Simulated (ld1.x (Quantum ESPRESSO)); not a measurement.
## Scattering properties, PAW potential for Ca (Z = 20)

* Element: calcium (Ca)
* Generator: ld1.x (Quantum ESPRESSO) 7.5
* Type: PAW
* Functional: PBE
* Relativity: scalar-relativistic
* Frozen core: [Ne]
* Valence charge: 10
* Reference configuration: 3s2 3p6 3d0 4s2 4p0
* Partial waves: 3s (bound): rcut 1.70, rcutus 2.00 bohr; 4s (bound): rcut 1.70, rcutus 2.00 bohr; 3p (bound): rcut 1.75, rcutus 1.95 bohr; 4p (bound, empty): rcut 1.75, rcutus 1.95 bohr; 3d (bound, empty): rcut 1.50, rcutus 1.65 bohr; 3d channel at 0.2 Ry: rcut 1.50, rcutus 1.65 bohr
* Local potential: all-electron potential smoothed inside 1.25 bohr (lloc = -1)
* Core correction: Bessel-smoothed model core inside 1.25 bohr
* Augmentation charge: GAUSS, radius 1.50 bohr

The phase is arctan(r·u′/u) with u = r·R(r), unwrapped; energies in Ry, scanned from -5 to 5 Ry. A pole is an energy at which the radial function vanishes at the test radius. The pseudo phase is shifted by a multiple of π to meet the all-electron one at the reference energy, and phase errors are pseudo minus all-electron; the curves can meet again beyond the range given. Levels narrower than the energy grid can be missing from the lists of poles.

```
channel  radius (bohr)  reference energy (Ry)  poles, all-electron  poles, pseudo  unbroken range about the reference energy with phases within 0.05 rad  phase error 1 Ry above the reference energy (rad)
      s           2.19                  -0.28                -3.19          -3.19                                                        the whole range                                             -0.001
      p           2.19                  -0.10                -1.63          -1.63                                                              below 1.8                                             -0.003
      d           2.19                  -0.14                 0.75           0.75                                                              below 3.7                                             -0.000
```

The ghost test of this file was not conclusive. Its overlap operator is not positive definite in a basis up to 400 Ry (lowest eigenvalue p -0.41), so the file is unfit for use: the generalised eigenproblem breaks down once the basis is large enough, and its test numbers describe a broken file.

Phases in the d channel:

```csv
E (Ry),all-electron,pseudo
-5.00,1.365,1.365
-4.48,1.352,1.352
-3.96,1.337,1.337
-3.44,1.319,1.319
-2.92,1.295,1.295
-2.40,1.261,1.261
-1.88,1.211,1.211
-1.36,1.123,1.123
-0.84,0.917,0.917
-0.32,0.049,0.049
0.20,-1.248,-1.248
0.72,-1.561,-1.561
1.24,-1.697,-1.697
1.76,-1.801,-1.801
2.28,-1.919,-1.921
2.80,-2.108,-2.112
3.32,-2.516,-2.537
3.84,-3.390,-3.448
4.36,-4.072,-4.118
4.88,-4.351,-4.388
```

The run behind this took 2.9 s (wall time) on one thread (processor not recorded).
